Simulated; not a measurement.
C2H6N2Si (`C[SiH]1N=C1N`). Charge 0, multiplicity 1.

Z-matrix (Å, degrees):
```
C
Si 1 1.857
H 1 1.094 2 110.1
H 1 1.093 2 111.1 3 119.2
H 1 1.091 2 110.5 3 -119.9
N 2 1.761 1 121.2 3 86.3
C 2 1.776 1 124.3 3 137.8
H 2 1.483 1 112.4 3 -62.5
N 7 1.339 2 161.6 1 73.8
H 9 1.009 7 118.9 2 178.2
H 9 1.002 7 120.3 2 15.6
```

Question: Give the diagnostics of a CCSD(T)/def2-TZVPP run (frozen core, the Gaussian-basis code of the program). (Best estimate.)

Answer: the program gave: T1 = 0.0141, largest single amplitude 0.028, largest double 0.032, (T) share of the correlation energy 4.4 %, 10 CCSD cycles. The RHF solution is stable towards an unrestricted one. T1 lies under the customary mark of 0.02 for closed shells.
